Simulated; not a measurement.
Reaction (cleavage of the Al–Sn bond): `[CH3][SnH]([AlH2])[SiH3]` + `N[SiH2]O[SiH3]` → `[AlH2][NH][SiH2]O[SiH3]` + `[CH3][SnH2][SiH3]`

Computed with an electronic-structure code on PBE0-D4/def2-TZVP structures; ΔE is electronic, products minus reactants. CCSD(T)/CBS adds triple-zeta CCSD(T) − MP2 to the extrapolated MP2 energy (def2 sets, frozen cores). Functionals use def2-TZVPP. Elements past krypton have def2 core potentials. For Sn outer-core shells are correlated without core-valence functions, which leaves a few kJ/mol of doubt a bond. One conformer a species, not always the lowest.

`[CH3][SnH]([AlH2])[SiH3]`:

Cartesian coordinates in Å:
```
C 0.878 -1.276 -1.446
Sn 0.161 -0.474 0.424
Al 1.757 1.366 1.483
Si -2.191 0.482 0.004
H 0.159 -1.997 -1.836
H 1.006 -0.471 -2.169
H 1.836 -1.774 -1.295
H -0.052 -1.801 1.495
H 1.636 1.759 3.018
H 2.823 2.127 0.582
H -2.807 0.962 1.271
H -3.090 -0.540 -0.598
H -2.116 1.637 -0.934
```

`N[SiH2]O[SiH3]`:

```xyz
11

N     2.179   -0.744   -0.503
Si    0.565   -0.353   -0.870
O    -0.312    0.167    0.415
Si   -1.727    0.719    1.004
H     2.867   -0.027   -0.342
H     2.414   -1.595   -0.019
H     0.587    0.740   -1.873
H    -0.084   -1.581   -1.392
H    -2.806   -0.283    0.795
H    -1.568    0.970    2.458
H    -2.115    1.986    0.327
```

`[AlH2][NH][SiH2]O[SiH3]`:

Z-matrix (Å, degrees):
```
Si
N 1 1.715
O 1 1.637 2 113.3
H 1 1.487 2 109.9 3 -120.2
H 1 1.481 2 107.5 3 118.0
Al 2 1.786 1 128.6 3 -99.0
H 2 1.012 1 114.9 3 80.0
Si 3 1.631 1 147.1 2 -83.9
H 6 1.583 2 117.6 1 179.9
H 6 1.580 2 117.8 1 -0.4
H 8 1.486 3 109.9 1 94.3
H 8 1.488 3 110.5 1 -25.8
H 8 1.484 3 109.0 1 -146.0
```

`[CH3][SnH2][SiH3]`:

Z-matrix (Å, degrees):
```
C
Sn 1 2.145
H 1 1.090 2 109.9
H 1 1.090 2 109.8 3 -120.0
H 1 1.090 2 109.9 3 120.0
Si 2 2.564 1 110.9 3 -60.2
H 2 1.713 1 109.0 3 178.4
H 2 1.713 1 109.0 3 61.2
H 6 1.487 2 111.1 1 179.8
H 6 1.488 2 110.2 1 59.5
H 6 1.488 2 110.2 1 -59.9
```

```csv
level,ΔE (kJ/mol)
revPBE,-47.7
MP2/def2-QZVPP,-64.4
```

Problem. What does CCSD(T)/CBS give? (An estimate is asked.)

Solution. Computed: -61.3 kJ/mol. The listed levels differ from it by 13.6, -3.1 kJ/mol.

Largest T1 diagnostic among the species: 0.012.

Leaving LDA and LC-ωPBE aside and taking each functional with its dispersion term where it has one, the values, not all of them listed here, spread over 25.2 kJ/mol, from B97M-V to PBE-D4. LDA lies −5.5 kJ/mol from PBE without D4. From BLYP to BHLYP (50 % exact exchange), in def2-TZVPP and without D4, ΔE moves by −6.0 kJ/mol. In def2-TZVPP, CCSD(T) changes the Hartree–Fock value by +3.4 kJ/mol (the triples alone add +0.1 kJ/mol) and MP2 changes it by +3.1 kJ/mol.

CCSD(T)/CBS has its own doubt, a few kJ/mol and more with outer-core shells, so smaller differences from it don't rank the levels.

Wall times of runs on species here (11 to 13 atoms): PBE-D4/def2-TZVPP single point (4 runs), 1.7 to 3.9 s each; LC-wPBE/def2-TZVPP single point (3 runs), 2.1 to 3.9 s each; B97M-V/def2-TZVPP single point (4 runs), 4.7 to 15 s each; MP2/def2-QZVPP single point (4 runs), 12 to 37 s each; PBE0-D4/def2-TZVP vibrational analysis (4 runs), 83 s to 3.9 min each; CCSD(T)/def2-TZVPP single point (4 runs), 59 s to 5.3 min each. They ran on 4 threads of Arm Neoverse V1 or Intel Xeon Platinum 8488C (where recorded). Some hosts were shared with other jobs. The program was a development build.
